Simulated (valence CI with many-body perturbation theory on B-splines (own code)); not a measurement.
**Level structure of Cn LXXII**

Computed by valence CI with perturbative core correlation (CI+MBPT): five valence electrons over a frozen Dirac-Fock core [Kr], radial functions for each j: 7 s, 7 p, 8 d, 6 f, 4 g, 1 h, with the one-electron correlation potential Σ1 (screened to all orders), the two-electron term Σ2, the three-electron term Σ3, Breit, model QED; selected single and double excitations, second order for the rest (own B-spline code, finite nucleus).

No measured spectrum was set against this ion. As an estimate, large intervals hold to a few tenths of a per cent, small ones and those within an open d or f shell to about a per cent. The list stops below the first excitations out of the core. Only levels of the ground parity were solved; by the run's estimate the other parity begins above the list, which can be wrong where configurations are misplaced. The start configuration was taken from a lighter ion of the sequence.

Levels 1 to 10 of 10, with energies above the lowest level, (4d3/2^4 4d5/2) J=5/2. "Leading %" is the weight of the configuration and term that name the level; weights of strongly mixed levels are sums over their largest components and can fall short. In the jj column 3d3/2^4 stands for four electrons in 3d with j = 3/2. Lifetimes count E1, E2, E3, M1 and M2 decay at the calculated energies, and are blank where another channel may lead or the interval is too uncertain; long ones can be off by a factor of two.

```tsv
No.	Configuration	Term	J	E (eV)	Leading %	Leading jj	g	Lifetime
1	4d5	2D	5/2	0.00	29	4d3/2^4 4d5/2 (100 %)	1.210	
2	4d5	6S	5/2	147.33	27	4d3/2^3 4d5/2^2 (99 %)	1.306	21.6 ns
3	4d5	4G	7/2	154.96	28	4d3/2^3 4d5/2^2 (100 %)	1.168	50.7 ns
4	4d5	2H	11/2	156.35	48	4d3/2^3 4d5/2^2 (100 %)	1.083	
5	4d5	4D	3/2	156.41	36	4d3/2^3 4d5/2^2 (100 %)	1.095	25.5 ns
6	4d5	2G	9/2	160.21	39	4d3/2^3 4d5/2^2 (100 %)	1.122	21.8 μs
7	4d5	2D	5/2	163.13	43	4d3/2^3 4d5/2^2 (99 %)	1.114	2.00 μs
8	4d5	2F	7/2	165.74	39	4d3/2^3 4d5/2^2 (100 %)	1.048	1.28 μs
9	4d5	2S	1/2	166.97	38	4d3/2^3 4d5/2^2 (99 %)	1.665	7.09 μs
10	4d5	2D	3/2	179.59	68	4d3/2^3 4d5/2^2 (99 %)	0.813	508 ns
```

The ionisation energy to 4d4 3P_0 of the next ion comes out as 5328.6 eV. All 10 levels together are meant to be complete up to 254.46 eV.

The calculation behind this took 2.3 min on one thread of Arm Neoverse V1. The host was shared, so the time is rough.
